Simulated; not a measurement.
Start from `[CH3][Sc]([NH2])[F]` and change one element to get `[CH3][Y]([NH2])[F]`.

PBE0-D4/def2-TZVP geometries, multiplicity 1. Each molecule was computed in one conformer, which needn't be the lowest.

Elements past krypton have def2 core potentials. Scalar relativity is left out up to krypton.

| property | `[CH3][Sc]([NH2])[F]` |
| --- | --- |
| LUMO energy (ωB97M-V/def2-TZVPP) / eV | -0.22 |
| HOMO–LUMO gap (PBE/def2-TZVPP) / eV | 3.01 |
| HOMO energy (ωB97M-V/def2-TZVPP) / eV | -9.33 |
| HOMO energy (PBE/def2-TZVPP) / eV | -5.66 |
| LUMO energy (PBE/def2-TZVPP) / eV | -2.65 |
| HOMO–LUMO gap (B3LYP/def2-TZVPP) / eV | 4.65 |

Task: What does the change do to each property? (Best estimate.)

Result: the program gave:
| property | `[CH3][Y]([NH2])[F]` | shift |
| --- | --- | --- |
| LUMO energy (ωB97M-V/def2-TZVPP) / eV | -0.41 | -0.19 |
| HOMO–LUMO gap (PBE/def2-TZVPP) / eV | 2.89 | -0.12 |
| HOMO energy (ωB97M-V/def2-TZVPP) / eV | -8.89 | 0.44 |
| HOMO energy (PBE/def2-TZVPP) / eV | -5.35 | 0.31 |
| LUMO energy (PBE/def2-TZVPP) / eV | -2.46 | 0.19 |
| HOMO–LUMO gap (B3LYP/def2-TZVPP) / eV | 4.33 | -0.32 |

B3LYP here is the variant with VWN-RPA as its local correlation; programs differ in this.

Wall times of runs on species here (9 atoms): PBE0-D4/def2-TZVPP single point (2 runs), 1.4 to 2.1 s each; PBE0-D4/def2-TZVP vibrational analysis (2 runs), 61 to 75 s each. They ran on 4 threads of Arm Neoverse V1 or Intel Xeon Platinum 8581C. The hosts were shared, so the times are rough. The program was a development build.
